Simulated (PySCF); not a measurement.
Ds¹⁰⁹⁺: ionisation energy

Ds¹⁰⁹⁺ 1s1 (2S) → Ds¹¹⁰⁺ (bare nucleus), as a difference of total energies. All numbers are calculated (PySCF 2.14, the spin-free X2C one-electron Hamiltonian (Gaussian nucleus), in an uncontracted even-tempered set (15 s from 480 bohr⁻², ratio 2.2; 7 p from 720 bohr⁻², ratio 2.4; 4 d from 2200 bohr⁻², ratio 2.4; 3 f from 3200 bohr⁻², ratio 2.4; 3 g from 4900 bohr⁻², ratio 2.4)). The calculations carry no spin-orbit coupling.

```csv
method,ionisation energy (eV)
UHF,204897.4
LDA,204744.0
PBE,204995.1
PBE0,204970.6
r2SCAN,204965.3
PBEsol,204905.1
MN15,205316.8
```

For one electron Hartree-Fock is exact for this Hamiltonian up to the basis; QED and nuclear recoil make up the gap, and the density functionals add self-interaction.

For comparison: 204394 ± 16 eV (theoretical estimate listed by NIST; NIST Atomic Spectra Database, ionization energies).
